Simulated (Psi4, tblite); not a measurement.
Intermolecular potential of C2H7Al ··· CO (SMILES [CH3][AlH][CH3] and [C-]#[O+]). Monomers: optimised at B3LYP-D3(BJ) (def2-TZVP), held rigid. Orientation: a higher rigid-body minimum at GFN2-xTB. Only R, the distance of the centres of mass, is varied, so the lowest point isn't the relaxed dimer.

Geometry at R = 2.74 Å (first 10 atoms: monomer A):
```
12

Al     0.5832    -0.1575    -0.4610
C     -0.4205    -1.6105     0.3871
H     -0.0922    -2.6028     0.0727
H     -1.4907    -1.5267     0.1717
H     -0.3261    -1.5600     1.4772
C      0.0773     1.7032    -0.1152
H      0.7468     2.4268    -0.5838
H      0.0558     1.9117     0.9594
H     -0.9352     1.9024    -0.4827
H      1.8016    -0.4867    -1.4254
C      0.1222    -0.9430    -2.2091
O      0.1562    -1.9794    -2.6450
```

Levels of theory: GFN2-xTB (tblite); wB97M-V/def2-TZVP, counterpoise-corrected (Psi4).

Interaction energies in kJ/mol; the last columns give the difference from wB97M-V:

```
R / Å  GFN2-xTB  wB97M-V/def2-TZVP  GFN2-xTB − wB97M-V/def2-TZVP
-----  --------  -----------------  ----------------------------
2.54      -8.36             120.65                       -129.02
2.74     -66.59              46.00                       -112.59
2.98     -72.25              14.85                        -87.10
3.18     -60.99               5.83                        -66.82
3.42     -44.74               0.69                        -45.43
3.71     -28.74              -2.77                        -25.97
4.21     -12.11              -4.58                         -7.53
4.97      -2.50              -2.90                          0.40
5.95      -0.01              -1.09                          1.09
7.27       0.25              -0.29                          0.54
```

GFN2-xTB is furthest from wB97M-V/def2-TZVP at 2.54 (-129.02 kJ/mol, below); its mean absolute difference over the points is 47.65 kJ/mol.
